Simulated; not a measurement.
Results of a calculation; reference values are marked as such.
Kinetic energies: the exact non-interacting value of the Kohn-Sham orbitals and orbital-free approximations, as 100 (|E| - |E exact|)/|E exact|, negative where the magnitude is too small. Species: Tc2+ [Kr] 4d5; Cd2+ [Kr] 4d10. Code: a radial shooting solver on a logarithmic mesh with Libxc functionals. Model: non-relativistic Kohn-Sham, exchange-only LDA, spin-polarised, spherical densities, point nucleus. Every spin shell is full or empty, so the densities are truly spherical. Functionals are evaluated on that one density, not self-consistently.

functional	Tc2+	Cd2+
exact (hartree)	4197.63	5456.96
Thomas-Fermi	-5.54	-5.36
TF + vW/9	-0.68	-0.68
TF + vW/5	+3.20	+3.06
LC94	+0.07	+0.07
Perdew 92	-0.67	-0.67
Thakkar	-0.52	-0.56
DePristo-Kress	-0.07	-0.09
Ernzerhof	-0.38	-0.39

Of two timed runs behind this, the shorter needed 0.26 s of wall time and the longer 0.27 s, on one thread (processor not recorded).
